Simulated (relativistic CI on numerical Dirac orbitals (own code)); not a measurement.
Cm4+: 5f valence photoemission

Computed with this model: Dirac-Coulomb-Breit CI, separate exchange-only KLI orbitals for each configuration, model QED (radiative potential, 1s self-energy scaled to tabulated hydrogen-like ionisation energies), multiplet model of photoemission in the sudden approximation, unscaled Slater integrals; configurations [Rn] 5f6 → [Rn] 5f5; 300 K; Lorentzian 0.2 eV and Gaussian 0.3 eV FWHM. Energies are those of the free ion, without screening or charge transfer. The energies are binding energies and can lie tens of eV above those of solids. S is read from ⟨S²⟩ = S(S + 1).

Computed curve for free ion, scaled to 100 at the maximum (points under 2 are left out and the grid is thinned):

| Energy (eV) | Intensity |
| --- | --- |
| 51.6 | 2.2 |
| 51.7 | 2.7 |
| 51.8 | 3.4 |
| 51.9 | 4.4 |
| 52.0 | 6.1 |
| 52.1 | 9.3 |
| 52.2 | 15.9 |
| 52.3 | 30.2 |
| 52.4 | 56.4 |
| 52.5 | 87.1 |
| 52.6 | 100.0 |
| 52.7 | 83.6 |
| 52.8 | 55.3 |
| 52.9 | 37.2 |
| 53.0 | 33.7 |
| 53.1 | 35.9 |
| 53.2 | 33.6 |
| 53.3 | 25.4 |
| 53.4 | 17.4 |
| 53.5 | 14.1 |
| 53.6 | 17.0 |
| 53.7 | 26.5 |
| 53.8 | 39.4 |
| 53.9 | 45.7 |
| 54.0 | 39.0 |
| 54.1 | 25.8 |
| 54.2 | 15.9 |
| 54.3 | 11.4 |
| 54.4 | 9.4 |
| 54.5 | 7.3 |
| 54.6 | 5.0 |
| 54.7 | 3.3 |
| 54.8 | 2.4 |
| 55.7 | 2.7 |
| 55.8 | 4.7 |
| 55.9 | 7.7 |
| 56.0 | 10.1 |
| 56.1 | 9.8 |
| 56.2 | 7.0 |
| 56.3 | 4.1 |
| 56.4 | 2.4 |
| 57.1 | 2.6 |
| 57.2 | 4.0 |
| 57.3 | 5.4 |
| 57.4 | 5.6 |
| 57.5 | 4.3 |
| 57.6 | 2.7 |

The ground state has S = 2.53, and the centroid lies at 53.39 eV.
